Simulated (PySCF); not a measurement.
A series of related molecules.

All values: PBE0/def2-SVPD (PySCF) at GFN2-xTB geometries, gas phase, one conformer each. Core orbitals are frozen in the response; Δα² is half the sum of the squared differences of the principal polarisabilities.

Question: Rank by mean static polarisability, lowest first.
A. `C=CO[Si@H](C)C=O`
B. `C[Si@@H](O)C=O`
C. `CO[Si@@H](C)C=O`
D. `C[Si@H](C=O)OCC=C`
E. `C[Si@@H](C=O)OC1CC1`

Answer: B (8.48 Å³), C (10.24 Å³), A (11.88 Å³), E (13.05 Å³), D (13.61 Å³).

Question: Rank by dipole moment, lowest first.
A. `[CH3:1][Si@@H:2]([CH:3]=[O:4])[O:5][CH:6]1[CH2:7][CH2:8]1` with C1–Si2–C3–O4 123°, C1–Si2–O5–C6 -177°, Si2–O5–C6–C7 56°
B. `[CH2:1]=[CH:2][CH2:3][O:4][Si@H:5]([CH3:6])[CH:7]=[O:8]` with C1–C2–C3–O4 2°, C2–C3–O4–Si5 -175°, C3–O4–Si5–C6 71°, O4–Si5–C7–O8 16°
C. `[CH2:1]=[CH:2][O:3][Si@H:4]([CH3:5])[CH:6]=[O:7]` with C1–C2–O3–Si4 2°, C2–O3–Si4–C5 175°, O3–Si4–C6–O7 -158°

Answer: A (1.90 D), B (2.18 D), C (2.38 D).

All values together:

| SMILES | change | formula | μ (D) | HOMO (eV) | LUMO (eV) | α (Å³) | Δα (Å³) | electrons | α per electron (Å³) |
| --- | --- | --- | --- | --- | --- | --- | --- | --- | --- |
| C[Si@@H](O)C=O | parent | C2H6O2Si | 2.03 | -7.10 | -1.67 | 8.48 | 2.06 | 48 | 0.177 |
| C=CCO[Si@H](C)C=O | H on O replaced by allyl | C5H10O2Si | 2.18 | -6.84 | -1.55 | 13.61 | 3.12 | 70 | 0.194 |
| C[Si@@H](C=O)OC1CC1 | H on O replaced by cPr | C5H10O2Si | 1.90 | -6.86 | -1.57 | 13.05 | 3.17 | 70 | 0.186 |
| C=CO[Si@H](C)C=O | H on O replaced by vinyl | C4H8O2Si | 2.38 | -6.89 | -1.71 | 11.88 | 3.17 | 62 | 0.192 |
| CO[Si@@H](C)C=O | H on O replaced by CH3 | C3H8O2Si | 1.85 | -6.80 | -1.55 | 10.24 | 2.52 | 56 | 0.183 |

Conformers: `[CH3:1][Si@@H:2]([OH:3])[CH:4]=[O:5]` with C1–Si2–O3–H 132°, C1–Si2–C4–O5 -124°; `[CH2:1]=[CH:2][CH2:3][O:4][Si@H:5]([CH3:6])[CH:7]=[O:8]` with C1–C2–C3–O4 2°, C2–C3–O4–Si5 -175°, C3–O4–Si5–C6 71°, O4–Si5–C7–O8 16°; `[CH3:1][Si@@H:2]([CH:3]=[O:4])[O:5][CH:6]1[CH2:7][CH2:8]1` with C1–Si2–C3–O4 123°, C1–Si2–O5–C6 -177°, Si2–O5–C6–C7 56°; `[CH2:1]=[CH:2][O:3][Si@H:4]([CH3:5])[CH:6]=[O:7]` with C1–C2–O3–Si4 2°, C2–O3–Si4–C5 175°, O3–Si4–C6–O7 -158°; `[CH3:1][O:2][Si@@H:3]([CH3:4])[CH:5]=[O:6]` with C1–O2–Si3–C4 -169°, O2–Si3–C5–O6 18°.

Give the shifts from the parent, `C[Si@@H](O)C=O`.

```tsv
SMILES	change in μ (D)	change in HOMO (eV)	change in LUMO (eV)	change in mean α (Å³)
C=CCO[Si@H](C)C=O	+0.15	+0.26	+0.12	+5.13
C[Si@@H](C=O)OC1CC1	-0.13	+0.24	+0.10	+4.57
C=CO[Si@H](C)C=O	+0.35	+0.21	-0.04	+3.40
CO[Si@@H](C)C=O	-0.18	+0.30	+0.12	+1.76
```

Time and hardware: 5 timed runs behind this (TDDFT PBE0/def2-SVPD; inputs of 11 to 18 atoms) took 29 s to 2 min of wall time each (median 68 s), on one thread of Arm Neoverse N1. The hosts were shared with other jobs, which can slow a run.
